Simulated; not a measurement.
Seven cases of atomisation energy with Al to Br (electronic energies, kcal/mol); geometries: B3LYP-D3(BJ)/def2-TZVP. The cases were drawn at random from those of this class that have a high level and all functionals, leaving out states under which another spin lies or may lie. Left out are anions, K, Ca, elements past Kr, ionisation of Li, Na and Mg, pi-pi* triplets of linear molecules and other triplets made from a closed-shell parent. Runs that doubt their state, and full CI more than 15 mEh from coupled cluster, are set aside; a case stays where another high level and all functionals remain. AFQMC serves as high level only in triple zeta or larger, with a steady walk, a bar under 0.8 kcal/mol and agreement with other high levels or trials where they ran; where none ran, an unstable determinant or (outside 3d species) a high T1 diagnostic also bars it, so strongly correlated cases are thinned. No case was kept or dropped by the size of a functional's miss. High levels with a bar over 0.5 kcal/mol are left out too, and the seventh case lies inside the range of the six. Affinities count positive where energy is released, gaps as the second state minus the first. PBE is by the program in def2-TZVPD. High levels: P = CCSD(T)/CBS(cc-pV(T+d)Z,cc-pV(Q+d)Z) + [CCSDT(Q) - CCSD(T)]/cc-pV(D+d)Z + core + X2C; Q = CCSD(T)/CBS(cc-pVQZ,cc-pV5Z) + [CCSDT(Q) - CCSD(T)]/cc-pVTZ; R = CCSD(T)/CBS(cc-pVQZ,cc-pV5Z) + [CCSDT(Q) - CCSD(T)]/cc-pVTZ + [CCSDTQ - CCSDT(Q)]/cc-pVDZ; S = CCSD(T)/CBS(cc-pVTZ,cc-pVQZ) + [CCSDT(Q) - CCSD(T)]/cc-pVDZ. Radicals and triplets start from unrestricted determinants; spin-orbit coupling is neglected. Cores are frozen in correlated methods (noble-gas shells, and filled d and f shells in the p block). Rows without X2C or -DK are non-relativistic. CBS(X,Y): correlation extrapolated as X^-3, Hartree-Fock from the larger set (Q,5: extrapolated as (X+1)exp(-9√X)). A bracket is a step between two methods taken in the basis named. Functionals run without relativity, which enters their misses. '+ core + X2C': CCSD(T) terms for core correlation (cc-pwCVTZ, 1s frozen past Ne) and scalar relativity (cc-pVTZ-DK). For partners of very few electrons the exact lower level stands in for a higher one. Spin-orbit terms, left out, reach several kcal/mol for Br and I, and more for heavier atoms.

```json
[
 {"case": "GaO2H3 (SMILES [GaH]([OH])[OH])", "PBE": "468.3", "level": "Q", "high level": "471.8"},
 {"case": "SiH3S2 (SMILES [S][SiH2]S, doublet)", "PBE": "397.5", "level": "P", "high level": "398.1"},
 {"case": "CH5GeO (SMILES [OH][GeH][CH3], doublet)", "PBE": "637.7", "level": "S", "high level": "634.0"},
 {"case": "GeH3Br (bromogermane, SMILES [GeH3][Br])", "PBE": "288.8", "level": "R", "high level": "295.2"},
 {"case": "GeH2Br2 (dibromogermane, SMILES [Br][GeH2][Br])", "PBE": "291.1", "level": "Q", "high level": "295.3"},
 {"case": "H2SiOF (SMILES [O][SiH2]F, doublet)", "PBE": "401.8", "level": "P", "high level": "401.1"},
 {"case": "GeN2H4 (SMILES [NH2][Ge][NH2])", "PBE": "556.1", "level": "S", "high level": "withheld"}
]
```

### Question
Fit a straight line from PBE to the high level over the first six rows by least squares, predict the seventh, and compare with the calculation.

### Answer
Means: PBE 414.20, high level 415.92. Sxx = 84190.5, Sxy = 82232, slope 0.9767, intercept +11.37 kcal/mol; residual standard deviation 2.4 kcal/mol. Seventh row: 0.9767·(556.1) +11.37 = 554.5 kcal/mol. The calculation gave 543.5 kcal/mol: the line differs from it by +11.0, PBE itself by +12.6.
